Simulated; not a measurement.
Here is a job for the program.
Input:
```yaml
crystal:
  periodic: [false, false, false]
  atoms:
    - {symbol: F, position_ang: [1.92071283, -1.45494009, -0.00159091]}
    - {symbol: Si, position_ang: [1.29120465, -0.04621676, -0.45500175]}
    - {symbol: F, position_ang: [2.17893296, 0.90363565, 0.49161443]}
    - {symbol: Si, position_ang: [-0.89795116, 0.08724035, 0.05293148]}
    - {symbol: F, position_ang: [-1.64658750, -0.12127352, 1.44202576]}
    - {symbol: F, position_ang: [-1.39908948, 1.52197224, -0.39869112]}
    - {symbol: F, position_ang: [-1.66569646, -0.91320875, -0.90791551]}
basis:
  gaussian:
    orbitals: 6-31G__.json
magnetization: {spin_polarized: true, initial_magnetization: 1}
correlation: {method: ccsd_t}
scf: {lower_state_search: off}
```
The basis file holds 6-31G** in the JSON format of the Basis Set Exchange.

### Question
What does this run give for the T1 diagnostic, MP2 correlation energy, SCF-reference <S^2>, total energy, number of basis functions?

### Answer

The T1 diagnostic is 0.016 and the MP2 correlation energy is -1.0040 Eh. The SCF-reference <S^2> is 0.759. The total energy comes out as -1076.3420 Eh and the number of basis functions is 113.

### Question
Roughly what does it cost on one core?

### Answer
very roughly 23 core-seconds.
